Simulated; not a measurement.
The numbers below are computed, except where a source is named.
Ionisation ladder of samarium, from Sm22+ to Sm43+. Each ion is in the ground configuration listed by NIST, and IE = E(next ion) - E(this ion). Code: a radial shooting solver on a logarithmic mesh with Libxc functionals. Model: scalar-relativistic Kohn-Sham, r2SCAN, spin-polarised, spherical densities, finite nucleus; open shells are filled with parallel spins first (spin-orbit coupling, left out, can overturn this in heavy ions); meta-GGA in the generalised Kohn-Sham scheme; Fermi nuclear charge, rms radius 5.0819 fm.

| species | configuration | E (hartree) | IE, Delta-SCF (eV) | IE, NIST (eV) | kind | error (eV) |
|---|---|---|---|---|---|---|
| Sm22+ | [Kr] 4d4 | -10222.9092 | 704.06 | 702 | theory | +2.1 |
| Sm23+ | [Kr] 4d3 | -10197.0354 | 742.11 | 742 | theory | +0.1 |
| Sm24+ | [Kr] 4d2 | -10169.7634 | 780.50 | 782 | theory | -1.5 |
| Sm25+ | [Kr] 4d1 | -10141.0806 | 819.18 | 822 | theory | -2.8 |
| Sm26+ | [Kr] | -10110.9762 | 989.62 | 976 | theory | +13.6 |
| Sm27+ | [Ar] 3d10 4s2 4p5 | -10074.6082 | 1028.8 | 1016 | theory | +12.8 |
| Sm28+ | [Ar] 3d10 4s2 4p4 | -10036.8005 | 1067.0 | 1060 | theory | +7.0 |
| Sm29+ | [Ar] 3d10 4s2 4p3 | -9997.5893 | 1121.7 | 1103 | theory | +18.7 |
| Sm30+ | [Ar] 3d10 4s2 4p2 | -9956.3667 | 1162.3 | 1180 | theory | -17.7 |
| Sm31+ | [Ar] 3d10 4s2 4p1 | -9913.6533 | 1201.8 | 1226 | theory | -24.2 |
| Sm32+ | [Ar] 3d10 4s2 | -9869.4878 | 1336.6 | 1332 | theory | +4.6 |
| Sm33+ | [Ar] 3d10 4s1 | -9820.3684 | 1383.7 | 1381.6 | semi-emp. | +2.1 |
| Sm34+ | [Ar] 3d10 | -9769.5191 | 2386.5 | 2371 | theory | +15.5 |
| Sm35+ | [Ar] 3d9 | -9681.8161 | 2483.5 | 2466 | theory | +17.5 |
| Sm36+ | [Ar] 3d8 | -9590.5503 | 2581.3 | 2569 | theory | +12.3 |
| Sm37+ | [Ar] 3d7 | -9495.6877 | 2680.0 | 2676 | theory | +4.0 |
| Sm38+ | [Ar] 3d6 | -9397.1989 | 2779.3 | 2782 | theory | -2.7 |
| Sm39+ | [Ar] 3d5 | -9295.0628 | 2919.2 | 2887 | theory | +32.2 |
| Sm40+ | [Ar] 3d4 | -9187.7836 | 3024.1 | 3028 | theory | -3.9 |
| Sm41+ | [Ar] 3d3 | -9076.6502 | 3129.8 | 3137 | theory | -7.2 |
| Sm42+ | [Ar] 3d2 | -8961.6308 | 3236.3 | 3253 | theory | -16.7 |
| Sm43+ | [Ar] 3d1 | -8842.6988 | 3343.3 | 3363 | theory | -19.7 |

Reference values: NIST Atomic Spectra Database (exp. = measured, semi-emp. = semi-empirical, theory = theoretical value adopted there). The ionisation energy per charge of the ion left behind rises most, in proportion, at Sm34+ ([Ar] 3d10), from 40.696 to 68.186 eV. Open shells are spherical and high-spin; term and fine-structure splittings are not resolved. Spin-orbit splitting is averaged out at the scalar-relativistic level.

Cost: 23 timed runs behind this needed 0.1 to 0.18 s of wall time each (median 0.13 s), on one thread (processor not recorded).
